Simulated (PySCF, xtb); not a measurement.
Ge(Cl)(Me)(OH)2 (CH₅ClGeO₂), SMILES [CH3][Ge]([OH])([OH])[Cl].

GFN2-xTB in xtb 6.7.1 at its own geometry gives an orbital gap of 6.60 eV and a dipole moment of 2.34 D.

The structure is a stationary point at B3LYP-D3(BJ)/def2-SVP. The structure was generated by enumeration, and PubChem lists no compound with its InChIKey, so it may never have been made. The values are those of a single conformer.

Q: What does CAM-B3LYP/def2-TZVP (PySCF) give? (Estimate from the structure and the level; the computed values follow.)

A: gap 11.14 eV (levels -10.31 and 0.83 eV), dipole 0.75 D.
